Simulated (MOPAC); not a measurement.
Isomers of CH4OS2. Gas-phase values, no solvent. One relaxed conformer stands for each flexible species; it need not be the lowest. Strings in code marks are SMILES.

Quantity: electronic energy of isomers of CH4OS2 relative to `OCSS`, in kJ/mol. Semi-empirical values (MOPAC) are differences of heats of formation.

Case: `OC(S)S`. Geometry of `OC(S)S` (neutral, multiplicity 1, Å):

```xyz
8

O     -0.6058     1.3704     0.2337
C      0.0509     0.1507     0.3067
S      1.7538     0.3616    -0.3324
S     -0.7610    -1.1779    -0.6317
H     -0.7613     1.5845    -0.6949
H      0.0847    -0.1142     1.3583
H      2.0664    -0.9392    -0.3961
H     -1.8485    -1.2478     0.1516
```

Q: Give the electronic energy of isomers of CH4OS2 relative to `OCSS` at the level PM6 // CAM-B3LYP-D3(BJ)/def2-TZVP (MOPAC).

A: 6.46 kJ/mol.
